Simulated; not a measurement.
Reaction (formal exchange of groups at the Si–C bond): `[SiH3]C#CC=S` + `CC[AsH]C` → `C[AsH]C[SiH3]` + `CC#CC=S`

Program: an electronic-structure code. Geometries: PBE0-D4/def2-TZVP. ΔE: electronic, gas phase. CCSD(T)/CBS is the MP2 limit (def2-TZVPP, def2-QZVPP) plus CCSD(T) − MP2 in def2-TZVPP, frozen cores. Functionals use def2-TZVPP. For As outer-core shells are correlated without core-valence functions, which leaves a few kJ/mol of doubt a bond. Scalar relativity is left out up to krypton. One conformer a species, not always the lowest.

```
        species  r2SCANh-D4 energy (Eh)
 `[SiH3]C#CC=S`              -804.25026
     `CC[AsH]C`             -2355.55881
`C[AsH]C[SiH3]`             -2606.93294
      `CC#CC=S`              -552.87591
```

Q: Work out ΔE.

A: ΔE = (-2606.93294) + (-552.87591) − (-804.25026) − (-2355.55881) = 0.00022 Eh = +0.1 kcal/mol. CCSD(T)/CBS gives +1.9 kcal/mol.

Largest T1 diagnostic among the species: 0.016.

Leaving LDA and LC-ωPBE aside and taking each functional with its dispersion term where it has one, the values, not all of them listed here, spread over 2.2 kcal/mol, from PBE0-D4 to B2PLYP. LDA lies −1.6 kcal/mol from PBE without D4.

Wall times of runs on species here (9 to 13 atoms): LC-wPBE/def2-TZVPP single point (3 runs), 3.3 to 4.4 s each; PBE0-D4/def2-TZVP vibrational analysis (4 runs), 2.8 to 3.7 min each. They ran on 2 to 4 threads of various AMD EPYC, Arm Neoverse and Intel Xeon processors. The hosts were shared, and the program was a development build.
